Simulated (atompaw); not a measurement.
Before and after: PAW (atompaw) potential for At

* Element: astatine (At)
* Generator: atompaw 4.2.0.5
* Type: PAW
* Functional: PBEsol
* Relativity: scalar-relativistic
* Frozen core: [Xe] 4f14 5d10
* Valence charge: 7
* Reference configuration: 6s1.5 6p5.5
* Partial waves: 6s (bound): rc 1.75 bohr; 6s channel at 0.75 Ry: rc 2.65 bohr; 6p (bound): rc 2.65 bohr; 6p channel at 1.9 Ry: rc 2.65 bohr; 6d channel at 0.25 Ry: rc 2.55 bohr; 6d channel at 2.7 Ry: rc 2.65 bohr
* Local potential: bessel scheme, radius 2.25 bohr
* Core correction: smooth core density matched at 1.60 bohr
* Augmentation charge: besselshape compensation charge, radius 2.20 bohr; PAW radius 2.65 bohr; waves and projectors: modrrkj vanderbiltortho

Change: all radii scaled by about 1.27 (s 2.22, p 3.36, d 3.24 bohr); local potential bessel scheme, radius 2.86 bohr; augmentation besselshape compensation charge, radius 2.80 bohr; PAW radius 3.36 bohr; waves and projectors: modrrkj vanderbiltortho; core correction smooth core density matched at 2.04 bohr.

Cutoffs: the cutoffs (Ry, on a coarse ladder) from which the occupation-weighted sum of valence levels, in a spherical-Bessel basis at the reference potential, stays within 10 and 1 mRy of its value at 400 Ry; they do not see the model core or the augmentation charge, which bear on the density cutoff.

Problem. What does the change do?

Solution. The potential gets softer (15 Ry and 30 Ry → 6 Ry and 10 Ry); neither file shows a bound ghost. A larger radius leaves more room for a smooth pseudo-wave, so fewer plane waves are needed.

```csv
quantity,base,changed
"cutoff, loose",15 Ry,6 Ry
"cutoff, tight",30 Ry,10 Ry
loose cutoff by channel (10 mRy a level),"s 12 Ry, p 6 Ry","s 6 Ry, p 6 Ry"
bound ghosts,none,none
lowest overlap eigenvalue by channel,"s 0.01, p 0.37, d 0.01","s 0.43, p 0.64, d 0.78"
```

 The cutoffs see the waves, projectors and local potential, not the compensation charge or the core.

Cost: of two timed runs behind this, the shorter took 6.4 s of wall time and the longer 6.5 s, on one thread (processor not recorded).
